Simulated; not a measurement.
Results of a calculation; reference values are marked as such.
Es, configuration [Hg] 5f11.5 6p5.5 7s2 (fractional occupations, a model configuration).

Code: a radial shooting solver on a logarithmic mesh with Libxc functionals. Model: scalar-relativistic Kohn-Sham, PW91, spin-polarised, spherical densities, point nucleus; open shells are filled with parallel spins first (spin-orbit coupling, left out, can overturn this in heavy ions).

Energy parts (eV):
| part | energy |
|---|---|
| total | -920648.81 |
| kinetic | 1124779.68 |
| electron-nucleus | -2369647.99 |
| Hartree | 338999.03 |
| exchange-correlation | -14779.53 |

Orbitals (lengths in bohr, moments of r in powers of bohr; r(max) is where P^2 peaks; r(90%) holds 90 % of the orbital's charge):
orbital  occ.  eigenvalue (eV)       <r^4>    r(max)  r(90%)
1s up       1        -139384.7   1.300e-07  0.007034  0.0227
1s down     1        -139384.6   1.300e-07  0.007034  0.0227
2s up       1        -26820.39  0.00001715   0.04287  0.0801
2s down     1        -26820.36  0.00001715   0.04287  0.0801
2p up       3        -21602.25  0.00001707   0.03756  0.0799
2p down     3        -21602.22  0.00001707   0.03756  0.0799
3s up       1        -6924.931   0.0006040    0.1221   0.194
3s down     1        -6924.593   0.0006039    0.1221   0.194
3p up       3        -5502.702   0.0007703    0.1269   0.207
3p down     3        -5502.341   0.0007702    0.1269   0.207
3d up       5        -4417.605   0.0006015    0.1042   0.195
3d down     5        -4417.316   0.0006014    0.1042   0.195
4s up       1        -1835.954     0.01176    0.2709   0.405
4s down     1        -1835.722     0.01176    0.2709   0.405
4p up       3        -1373.505     0.01710    0.2936   0.446
4p down     3        -1373.309     0.01709    0.2936   0.446
4d up       5        -960.2623     0.02104    0.2961   0.472
4d down     5        -960.0435     0.02103    0.2961   0.471
4f up       7        -539.6784     0.02165    0.2536   0.476
4f down     7        -539.3437     0.02162    0.2536   0.476
5s up       1        -419.1654      0.1938    0.5525   0.813
5s down     1        -418.1380      0.1932    0.5522   0.813
5p up       3        -271.7491      0.3306    0.6190   0.931
5p down     3        -270.4500      0.3294    0.6186   0.930
5d up       5        -131.3012      0.6446    0.6911    1.10
5d down     5        -129.7797      0.6424    0.6904    1.10
6s up       1         -58.6055       4.813     1.162    1.82
6s down     1         -57.0190       4.893     1.163    1.83
6p up       3         -25.0003       14.08     1.421    2.38
6p down   2.5         -23.7620       14.79     1.427    2.41
5f up       7          -4.7419       7.803    0.8499    1.90
7s up       1          -4.1566       464.2     3.205    5.72
7s down     1          -3.9909       503.2     3.268    5.84
5f down   4.5          -3.1870       9.943    0.8490    1.96

The highest occupied level is 5f down at -3.187 eV. Summed over all electrons, <r^2> = 89.29 bohr^2, which gives a Langevin (diamagnetic) susceptibility term of -70.7 x 10^-6 cm^3/mol. Spin moment in Bohr magnetons: 3. The density falls to 0.001 e/bohr^3 at r = 5.04 bohr.

Run time: the calculation behind this took 0.41 s on one thread (processor not recorded).
